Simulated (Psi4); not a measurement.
Someone meant to run Psi4 with M06-2X/def2-SV(P) on H3O4S (SMILES O=S(O)(O)=[OH+]), charge +1, singlet, at a GFN2-xTB geometry.

Here is a job for Psi4.
```
memory 2 GB

molecule mol {
1 1
O 
S  1 1.399465
O  2 1.520627 1 115.000027
O  2 1.520627 1 115.000026 3 -120.000000
O  2 1.520627 1 115.000027 4 -120.000000
H  3 0.964110 2 120.262836 1 -41.172057
H  4 0.964110 2 120.262836 1 -41.172058
H  5 0.964110 2 120.262836 1 -41.172058
}

set basis def2-sv(p)
set reference rks

energy('m60-2x')
print_variables()
```

The log (banner, timings and long lists left out):

```
Traceback (most recent call last):
  File "psi4", line 375, in <module>
  File "<string>", line 29, in <module>
  File "site-packages/psi4/driver/driver.py", line 461, in energy
  File "site-packages/psi4/driver/task_planner.py", line 255, in task_planner
  File "site-packages/psi4/driver/driver_util.py", line 222, in negotiate_derivative_type
  File "site-packages/psi4/driver/driver_util.py", line 358, in highest_analytic_derivative_available

psi4.driver.p4util.exceptions.MissingMethodError: Method=m60-2x is not available for any derivative level. Did you mean? m052x m05-2x m062x m06-2x

Printing out the relevant lines from the Psithon --> Python processed input file:
    H  5 0.964110 2 120.262836 1 -41.172058
    ""","mol")
    core.IO.set_default_namespace("mol")
    core.set_global_option("BASIS", "def2-sv(p)")
    core.set_global_option("REFERENCE", "rks")
--> energy('m60-2x')
    print_variables()

!----------------------------------------------------------------------------------!
!                                                                                  !
!  Method=m60-2x is not available for any derivative level. Did you mean? m052x    !
!     m05-2x m062x m06-2x                                                          !
!                                                                                  !
!----------------------------------------------------------------------------------!
```

Question: Why isn't this the intended calculation, and what should change?

Answer: The functional is misspelt as m60-2x. The program stops before any SCF cycle: `psi4.driver.p4util.exceptions.MissingMethodError: Method=m60-2x is not available for any derivative level. Did you mean? m052x m05-2x m062x m06-2x`. Mend: type m06-2x.
```diff
-energy('m60-2x')
+energy('m06-2x')
 print_variables()
```
The mended run converges to -699.97394 Eh.
